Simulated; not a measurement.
A set of 12 reactions (group exchange), with CCSD(T)/CBS values in kJ/mol:

```
                                                                                  reaction     ΔE
`[CH3][GeH]([F])[SiH3]` + `[CH3][GaH][SiH3]` → `[CH3][Ga]([SiH3])[GeH]([CH3])[SiH3]` + H–F    4.4
                                                           `OBCCCl` + BH₃ → `BBCCCl` + H₂O  145.3
                                         `O[SiH2][AsH2]` + `C=C` → `C=C[SiH2][AsH2]` + H₂O   77.5
                                                     `BCCB` + `C=C=NC` → `BCC=C=NC` + `BC`    5.4
               `[OH][Ge]([OH])([SiH3])[GeH3]` + CH₄ → `[CH3][Ge]([OH])([OH])[GeH3]` + SiH₄   16.2
                                    `[SeH][SiH2][SeH]` + `BC#C` → `C#CB[SiH2][SeH]` + H₂Se   73.5
                                                `FC(F)=CCl` + CH₃OH → `OC/C(F)=C/Cl` + H–F  -66.0
                    `C/N=C(\C)BO` + `F[SiH]([SiH3])Cl` → `OB[Si](F)([SiH3])Cl` + `C/C=N/C`   19.3
                           `C[BH][AlH][AlH2]` + `C[SiH3]` → `C[BH][AlH][SiH2]C` + `[AlH3]`    8.5
                               `[NH2][SnH]([OH])[CH]=O` + H₂O → `[NH2][SnH2][OH]` + `O=CO`  -46.0
                              `C#C[O][GeH2][SiH3]` + `CCN` → `C#CCCN` + `[OH][GeH2][SiH3]`  -58.2
                         `C=C(F)[SiH2][SeH]` + `OC1=NC1` → `[SeH]C1=NC1` + `C=C(F)[SiH2]O`  -44.5
```

Program: an electronic-structure code. Geometries: PBE0-D4/def2-TZVP. ΔE: electronic, gas phase. CBS: MP2 limit from def2 TZ/QZ plus the TZ coupled-cluster correction, frozen cores. This one scheme is used for every species. Double bonds are as drawn, so ΔE can hold a change between cis and trans. DFT in def2-TZVPP. B3LYP here is the variant with VWN-RPA as its local correlation; programs differ in this. Elements past krypton have def2 core potentials. For As, Ga, Ge, Se, Sn outer-core shells are correlated without core-valence functions, which leaves a few kJ/mol of doubt a bond. Scalar relativity is left out up to krypton. Each species was taken in one conformer, which may not be the lowest. Close contacts that the SMILES don't draw, and that count in the energies: Se···B 2.28 Å in `C#CB[SiH2][SeH]`.

Task: Give the mean, mean absolute and largest difference (level minus CCSD(T)/CBS, kJ/mol) for: PBE-D4, r2SCAN-D4, PBE0-D4, B3LYP-D4, ωB97M-V, B2PLYP, r2SCAN, PBE0, HF/def2-TZVPP, MP2/def2-TZVPP, CCSD(T)/def2-TZVPP, SCS-MP2/def2-QZVPP, HF/CBS(def2), CCSD/CBS(def2). (Best estimate.)

Result: The calculation gave: 
```tsv
level	mean	mean absolute	largest
PBE-D4	0.5	13.0	-26.7
r2SCAN-D4	2.8	9.0	-18.7
PBE0-D4	0.6	10.0	17.1
B3LYP-D4	2.4	7.4	15.8
ωB97M-V	3.2	6.7	16.1
B2PLYP	3.0	7.3	19.1
r2SCAN	3.3	9.5	-19.8
PBE0	1.9	10.4	-20.2
HF/def2-TZVPP	7.5	23.8	56.6
MP2/def2-TZVPP	-1.0	5.3	11.6
CCSD(T)/def2-TZVPP	0.0	3.4	-7.4
SCS-MP2/def2-QZVPP	0.8	5.3	11.4
HF/CBS(def2)	7.9	24.0	57.3
CCSD/CBS(def2)	0.5	3.0	9.0
```

The largest T1 diagnostic in the set is 0.016, for `O=CO` (customary mark 0.02).

CCSD(T)/CBS is a level of theory with its own doubt, and the functionals carry their triple-zeta basis error, so these figures describe this set and don't rank the functionals.

Wall-clock times of runs on species here (2 to 19 atoms): PBE-D4/def2-TZVPP single point (45 runs), 0.2 to 16 s each on 2 to 4 threads, plus one NVIDIA H100 GPU for 3 of the runs; B3LYP-D4/def2-TZVPP single point (45 runs), 0.25 to 13 s each on 2 to 4 threads, plus one NVIDIA H100 GPU for 3 of the runs; B97M-V/def2-TZVPP single point (33 runs), 0.45 to 15 s each on 2 to 4 threads, plus one NVIDIA H100 GPU for one of the runs; wB97M-V/def2-TZVPP single point (45 runs), 0.55 to 20 s each on 2 to 4 threads, plus one NVIDIA H100 GPU for 3 of the runs; PBE0-D4/def2-TZVP relaxation (45 runs), 0.76 s to 2.1 min each on 2 to 4 threads, plus one NVIDIA H100 GPU for 3 of the runs; PBE0-D4/def2-TZVP vibrational analysis (31 runs), 0.8 s to 5.3 min each on 2 to 4 threads. They ran on various AMD EPYC, Arm Neoverse and Intel Xeon processors (where recorded). Some hosts and some GPUs were shared, so the times are rough. The program was a development build.
